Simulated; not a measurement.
Relaxation of CH₄ClNSSi (9 atoms, charge 0, multiplicity 1), to a largest force component of 0.02 eV/Å in at most 50 steps.

These are results of RKS PBE/6-31G, not measurements.

```xyz
9
Properties=species:S:1:pos:R:3:forces:R:3
N -1.431 0.032 0.520 -0.64 1.47 -0.68
C -0.188 -0.585 0.261 -3.55 -1.88 -2.58
S 1.045 0.155 1.102 5.71 4.72 4.53
Si 1.024 -0.050 -1.078 -2.24 -2.63 0.08
Cl 0.727 1.831 -1.796 -0.22 2.32 -1.52
H -1.809 -0.161 1.441 -0.54 -1.07 0.26
H -1.313 1.092 0.573 -0.32 -0.66 -0.52
H 1.350 -0.007 2.438 0.22 -1.56 1.28
H 2.232 -0.714 -1.385 1.58 -0.71 -0.85
```

Where does it end, and by what steps?

It did not converge within its limit. The force dipped under the threshold on the way, but the program's further checks kept it going. Limits of this set-up: no polarisation functions. After 49 steps the energy has fallen by 4.855 eV; S3 moved furthest, 1.69 Å. Parted: C2–S3.

| step | energy less start (eV) | largest force component (eV/Å) | accepted |
| --- | --- | --- | --- |
| 0 | 0.0000 | 5.709 | yes |
| 2 | -2.6603 | 2.066 | yes |
| 4 | -3.5285 | 0.783 | yes |
| 6 | -3.9006 | 0.608 | yes |
| 8 | -4.0231 | 0.402 | yes |
| 10 | -4.3214 | 0.851 | yes |
| 12 | -4.6490 | 0.483 | yes |
| 14 | -4.7589 | 0.577 | yes |
| 16 | -4.7951 | 0.406 | yes |
| 18 | -4.8015 | 0.589 | yes |
| 20 | -4.8110 | 0.081 | yes |
| 22 | -4.8138 | 0.098 | yes |
| 24 | -4.8149 | 0.039 | yes |
| 26 | -4.8158 | 0.111 | yes |
| 28 | -4.8170 | 0.042 | yes |
| 30 | -4.8181 | 0.047 | yes |
| 32 | -4.8186 | 0.018 | yes |
| 34 | -4.8194 | 0.054 | yes |
| 36 | -4.8200 | 0.028 | yes |
| 38 | -4.8214 | 0.078 | yes |
| 40 | -4.8225 | 0.050 | yes |
| 42 | -4.8255 | 0.107 | yes |
| 44 | -4.8309 | 0.252 | yes |
| 46 | -4.8292 | 0.654 | no |
| 48 | -4.8493 | 0.116 | yes |
| 49 | -4.8547 | 0.431 | yes |

```xyz
9
Properties=species:S:1:pos:R:3
N -1.586 0.062 0.443
C -0.535 -0.741 0.527
S 2.736 0.095 1.129
Si 1.041 -0.048 -0.336
Cl 0.554 1.936 -1.349
H -2.479 -0.229 0.859
H -1.616 0.991 -0.024
H 1.957 0.482 2.248
H 1.565 -0.954 -1.419
```

The run took 100 s on 1 thread of AMD EPYC 9R45 96-Core Processor (Zen 5), with other jobs on the host, peak memory 0.21 GiB.
